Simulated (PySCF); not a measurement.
Zn, singlet.

PySCF was given this input:
```python
from pyscf import gto, scf, dft

mol = gto.Mole()
mol.atom = '''
    Zn    0.000000    0.000000    0.000000
'''
mol.basis = '6-31g**'
mol.charge = 0
mol.spin = 0
mol.verbose = 4
mol.build()

mf = dft.RKS(mol)
mf.xc = 'lda,vwn'
mf.kernel()
mf.analyze()
```

Task: Give the number of basis functions at the level SVWN5/6-31G** in PySCF.

Result: 34

Task: Predict the HOMO energy from SVWN5/6-31G**.

Result: -5.58 eV
